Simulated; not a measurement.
All-electron atom: the bohrium ion Bh3+ in [Rn] 5f14 6d3.5 7d0.5 (fractional occupations, a model configuration).

Calculated with a radial shooting solver on a logarithmic mesh with Libxc functionals: Dirac Kohn-Sham, SOGGA, spin-unpolarised, spherical densities, finite nucleus; open shells fill j = l - 1/2 first; Fermi nuclear charge, rms radius 5.97 fm (estimated from 0.836 A^(1/3) + 0.57 fm).

Energy parts (eV):
part                       energy
total                 -1136894.71
kinetic                1546600.65
electron-nucleus      -3075189.08
Hartree                 408817.45
exchange-correlation    -17123.72

Orbitals (lengths in bohr, moments of r in powers of bohr; r(90%) holds 90 % of the orbital's charge):
orbital  occ.  eigenvalue (eV)  r(90%)      <r>
1s1/2       2        -169226.0  0.0202  0.01070
2s1/2       2        -33653.92  0.0706  0.04395
2p1/2       2        -32716.87  0.0600  0.03455
2p3/2       4        -24330.74  0.0767  0.04706
3s1/2       2        -8914.647   0.172   0.1157
3p1/2       2        -8463.508   0.164   0.1074
3p3/2       4        -6457.467   0.195   0.1297
3d3/2       4        -5748.799   0.173   0.1108
3d5/2       6        -5386.563   0.181   0.1171
4s1/2       2        -2494.380   0.357   0.2488
4p1/2       2        -2277.529   0.355   0.2446
4p3/2       4        -1716.701   0.412   0.2860
4d3/2       4        -1377.095   0.411   0.2781
4d5/2       6        -1282.248   0.426   0.2894
4f5/2       6        -835.1675   0.412   0.2696
4f7/2       8        -807.8251   0.419   0.2749
5s1/2       2        -634.3130   0.700   0.4973
5p1/2       2        -540.2230   0.721   0.5078
5p3/2       4        -385.7992   0.840   0.5920
5d3/2       4        -248.4328   0.917   0.6345
5d5/2       6        -226.0659   0.957   0.6614
5f5/2       6         -68.7147    1.26   0.8201
5f7/2       8         -64.6194    1.30   0.8418
6s1/2       2        -127.5281    1.49    1.055
6p1/2       2         -96.3889    1.63    1.143
6p3/2       4         -68.3509    1.98    1.383
6d3/2     3.5         -33.9620    2.69    1.822
6d5/2       0         -31.7416    2.84    1.920
6f5/2       0         -11.3433    6.21    4.177
6f7/2       0         -11.2696    6.26    4.225
7s1/2       0         -32.4239    3.48    2.454
7p1/2       0         -25.0667    4.03    2.824
7p3/2       0         -20.8163    4.75    3.342
7d3/2     0.5         -13.2674    6.46    4.568
7d5/2       0         -12.8788    6.65    4.707

The highest occupied level is 7d3/2 at -13.267 eV. The configuration is held as typed, so some empty levels lie below it. The density falls to 0.001 e/bohr^3 at r = 4.00 bohr.

Run time: the calculation behind this took 0.26 s on one thread (processor not recorded).
